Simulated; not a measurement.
All-electron atom: the plutonium ion Pu13+ in [Hg] 6p1 (the NIST ground configuration).

All-electron calculation, scalar-relativistic Kohn-Sham, BLYP, spin-polarised, spherical densities, finite nucleus; open shells are filled with parallel spins first (spin-orbit coupling, left out, can overturn this in heavy ions); Fermi nuclear charge, rms radius 5.8948 fm. Program: a radial shooting solver on a logarithmic mesh with Libxc functionals.

Energy parts (eV):
total: -802930.92
kinetic: 951803.62
electron-nucleus: -2021143.75
Hartree: 279563.34
exchange-correlation: -13154.12

Orbitals (lengths in bohr, moments of r in powers of bohr; r(max) is where P^2 peaks):
orbital  occ.  eigenvalue (eV)    r(max)      <r^2>
1s up       1        -122409.3  0.007817  0.0002464
1s down     1        -122409.3  0.007817  0.0002464
2s up       1        -23261.73   0.04673   0.003669
2s down     1        -23261.69   0.04673   0.003669
2p up       3        -19233.02   0.04016   0.003316
2p down     3        -19232.96   0.04016   0.003316
3s up       1        -6082.128    0.1324    0.02350
3s down     1        -6082.078    0.1324    0.02350
3p up       3        -4968.974    0.1357    0.02539
3p down     3        -4968.920    0.1357    0.02539
3d up       5        -4031.292    0.1110    0.02118
3d down     5        -4031.241    0.1110    0.02118
4s up       1        -1733.207    0.2944     0.1078
4s down     1        -1733.128    0.2944     0.1078
4p up       3        -1369.325    0.3155     0.1264
4p down     3        -1369.243    0.3155     0.1264
4d up       5        -1013.139    0.3183     0.1374
4d down     5        -1013.050    0.3183     0.1374
4f up       7        -640.0817    0.2750     0.1343
4f down     7        -639.9903    0.2750     0.1343
5s up       1        -554.9886    0.6062     0.4483
5s down     1        -554.7878    0.6062     0.4482
5p up       3        -439.0040    0.6722     0.5621
5p down     3        -438.7860    0.6723     0.5615
5d up       5        -317.9916    0.7496     0.7345
5d down     5        -317.6579    0.7494     0.7320
6s up       1        -237.8036     1.199      1.680
6s down     1        -236.4725     1.196      1.674
5f up       0        -200.9965    0.8869      1.132
5f down     0        -200.2908    0.8843      1.122
6p up       1        -199.3362     1.355      2.134
6p down     0        -197.8409     1.352      2.137
7s up       0        -134.1249     2.131      4.794
7s down     0        -133.6517     2.140      4.835

The highest occupied level is 6p up at -199.34 eV. The configuration is held as typed, so some empty levels lie below it. The spin density at the nucleus is -23.00 e/bohr^3 (1s -3.14, 2s 1.04, 3s 1.13, 4s 0.59, 5s 0.33, 6s -22.95). The electron density at the nucleus is 8.031e+06 e/bohr^3 (large components only). Spin moment in Bohr magnetons: 1. The density falls to 0.001 e/bohr^3 at r = 2.46 bohr.

Run time: the calculation behind this took 0.34 s (wall time) on one thread (processor not recorded).
